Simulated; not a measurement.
Species: Po+. Configuration: [Hg] 6p3.

All-electron calculation, scalar-relativistic Kohn-Sham, Slater X-alpha with alpha = 0.997, spin-polarised, spherical densities, finite nucleus; open shells are filled with parallel spins first (spin-orbit coupling, left out, can overturn this in heavy ions); Fermi nuclear charge, rms radius 5.5628 fm. Program: a radial shooting solver on a logarithmic mesh with Libxc functionals.

Energy parts (Ry):
| part | energy |
|---|---|
| total | -44712.0765 |
| kinetic | 50855.0530 |
| electron-nucleus | -111540.8626 |
| Hartree | 17126.3527 |
| exchange | -1152.6196 |

Orbitals (lengths in bohr, moments of r in powers of bohr):
orbital  occ.  eigenvalue (Ry)      <r>       <r^4>
1s up       1        -6879.150  0.01552   3.119e-07
1s down     1        -6879.144  0.01552   3.119e-07
2s up       1        -1247.495  0.06523  0.00004432
2s down     1        -1247.493  0.06523  0.00004432
2p up       3        -1066.429  0.05948  0.00003724
2p down     3        -1066.425  0.05948  0.00003724
3s up       1        -304.9297   0.1681    0.001574
3s down     1        -304.9262   0.1681    0.001574
3p up       3        -253.2366   0.1703    0.001769
3p down     3        -253.2327   0.1703    0.001769
3d up       5        -202.0079   0.1542    0.001352
3d down     5        -202.0047   0.1542    0.001352
4s up       1        -72.28604   0.3679     0.03348
4s down     1        -72.28044   0.3679     0.03347
4p up       3        -55.26259   0.3924     0.04487
4p down     3        -55.25637   0.3924     0.04486
4d up       5        -35.99383   0.4100     0.05854
4d down     5        -35.98700   0.4099     0.05852
4f up       7        -14.76798   0.4211     0.08351
4f down     7        -14.76061   0.4210     0.08341
5s up       1        -14.01326   0.7997      0.7304
5s down     1        -13.99797   0.7994      0.7275
5p up       3         -9.09596   0.9069       1.257
5p down     3         -9.07627   0.9050       1.238
5d up       5         -3.59025    1.144       3.679
5d down     5         -3.53420    1.127       3.367
6s up       1         -2.19653    1.958       27.03
6s down     1         -1.93429    1.907       24.77
6p up       3         -1.25050    2.453       68.57
6p down     0         -0.93003    2.454       74.34

The highest occupied level is 6p up at -17.014 eV. The density falls to 0.001 e/bohr^3 at r = 4.15 bohr. The electron density at the nucleus is 3.493e+06 e/bohr^3 (large components only).

Run time: the run behind this took 0.21 s of wall time on one thread (processor not recorded).
